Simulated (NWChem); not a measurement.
System: Al$_{2}$H$_{2}$Cl$_{4}$; SMILES of its parts [Cl][AlH][Cl].[Cl][AlH][Cl]

```xyz
8

Al     0.0000     1.2809     0.0000
Al     0.0000    -1.2809     0.0000
H      0.0000     0.0000     1.1660
Cl     1.8449     2.2531     0.0000
Cl    -1.8449     2.2531     0.0000
H      0.0000     0.0000    -1.1660
Cl     1.8449    -2.2531     0.0000
Cl    -1.8449    -2.2531     0.0000
```
Atoms are numbered in this order, from 1.

All runs: NWChem. Pople sets run with spherical d functions. The geometry was optimised at PBE0/def2-SVP. LC-ωPBE (HJS hole) with 6-31G*; x = 1 − exp(−ω/0.25 bohr⁻¹) is a scale chosen for this fit.

```
row           x  −ε(HOMO) (eV)
--------  -----  -------------
ω = 0.25  0.632          11.29
ω = 0.30  0.699       withheld
ω = 0.40  0.798          12.36
ω = 0.50  0.865          12.82
ω = 0.80  0.959          13.52
```

Question: Fit a straight line of the last column on the one before it, predict the withheld value, and compare with the run.

Answer: 
1. Means of the 4 shown rows: x = 0.8135, y = 12.497. Slope Σ(x − x̄)(y − ȳ)/Σ(x − x̄)² = 0.3867/0.05700 = 6.783; intercept 6.980.
2. The shown rows scatter about the line by 0.030 (root mean square); the largest residual is +0.04, at ω = 0.80.
3. At x = 0.699 (ω = 0.30; inside the shown range) the line gives 11.72.
4. The run gives 11.71, -0.01 from the line, 0.3 times the scatter.
